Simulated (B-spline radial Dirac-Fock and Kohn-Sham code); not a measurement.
## Rn⁴²⁺: scattering cross sections and density moments

System: the Rn⁴²⁺ ion, configuration [Kr] 4d8.

Method: Dirac-Fock densities. Computed with an atomic code on a B-spline grid.

```
Sum of ⟨r⟩                          : 8.819 bohr
Sum of ⟨r²⟩                         : 2.715 bohr²
Sum of ⟨1/r⟩                        : 630.16 per bohr
Langevin diamagnetic susceptibility : -2.15 × 10⁻⁶ cm³/mol
Lamb shielding (α²/3)Σ⟨1/r⟩         : 11190 ppm
```

Coherent scattering is the Thomson cross section weighted by f₀², without anomalous dispersion; incoherent scattering is Klein-Nishina weighted by S. The Lamb formula is the non-relativistic shielding expression. Electron correlation is left out. A dash stands where the photon energy is too low for the impulse approximation behind that column.

```
hν (keV)  coherent (b)  incoherent (b)  incoherent per electron (b)
       5          1199               –                            –
  8.0478          1079               –                            –
      10         990.6               –                            –
      20         596.2           6.652                        0.151
      50         200.5           13.06                        0.297
     100         69.39           15.74                        0.358
     200         21.20           15.42                        0.350
     500         3.981           12.11                        0.275
```

Incoherent scattering overtakes coherent scattering between 200 and 500 keV.
